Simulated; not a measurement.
## Reading a saddle point

A first-order saddle point of Si$_{2}$NH$_{9}$O, closed shell, PBE0-D4/def2-TZVP, with one imaginary mode of 1257i cm⁻¹:

| atom | x (Å) | y (Å) | z (Å) |
| --- | --- | --- | --- |
| Si1 | -0.9467 | 0.2701 | -0.5655 |
| H2 | 0.2843 | 1.0373 | 0.7168 |
| O3 | -0.5644 | -1.1486 | 0.1590 |
| Si4 | 0.3519 | -1.3635 | 1.5226 |
| H5 | -1.7173 | -0.2433 | -1.7431 |
| H6 | -1.8401 | 1.3019 | 0.0081 |
| H7 | 0.7178 | 1.3203 | -0.3554 |
| N8 | 0.4691 | 1.0730 | -1.4836 |
| H9 | -0.1655 | -0.6140 | 2.6925 |
| H10 | 1.7801 | -1.0316 | 1.2835 |
| H11 | 0.2557 | -2.8199 | 1.8077 |
| H12 | 0.2505 | 1.8045 | -2.1526 |
| H13 | 1.1245 | 0.4139 | -1.8900 |

Program: an electronic-structure code. Basis: def2-TZVPP and def2-QZVPP. Cores are frozen in the correlated methods. Extrapolation: Hartree–Fock as exp(−7.88 √X), correlation as X^−2.97.

Which contacts change along the imaginary mode, and what lies on either side? (Judge from chemistry; the calculation decides.)

The calculation gives: The step is Si₂H₆O ([SiH3][O][SiH3]) + NH₃ → Si₂NH₇O ([NH2][SiH2][O][SiH3]) + H₂, with the molecules in contact on both sides. Shortening one way: Si1–N8, H2–H7; lengthening the same way: Si1–H2, H7–N8.
| pair | one side (Å) | saddle (Å) | other side (Å) |
| --- | --- | --- | --- |
| Si1–N8 | 2.59 | 1.87 | 1.70 |
| H2–H7 | 2.88 | 1.19 | 0.75 |
| Si1–H2 | 1.49 | 1.94 | 3.52 |
| H7–N8 | 1.01 | 1.18 | 3.43 |

Which side is lower, and how far does the saddle lie above each? (An estimate is asked for; the value comes from the calculation.)

The calculation gives: The side with Si1–N8, H2–H7 short is lower by 34.2 kJ/mol; the saddle lies 218.7 kJ/mol above it and 184.5 kJ/mol above the other (CCSD(T) at an estimated basis limit (MP2 extrapolated from triple and quadruple zeta, plus CCSD(T) − MP2 in triple zeta); electronic energies).

No T1 diagnostic of these runs exceeds 0.012.

Labels in which every atom is bracketed show which atoms are joined, not bond orders.

For scale, one of the runs: CCSD(T)/def2-TZVPP, 272 basis functions, launched by `dft run in.yaml --threads 8 --pin off --events-out ev --progress --plain --max-ram 19148MiB`. Time: 94 s of wall clock on 8 CPU threads of an Arm Neoverse V1; the host was shared. Peak host memory: 6.9 GiB.
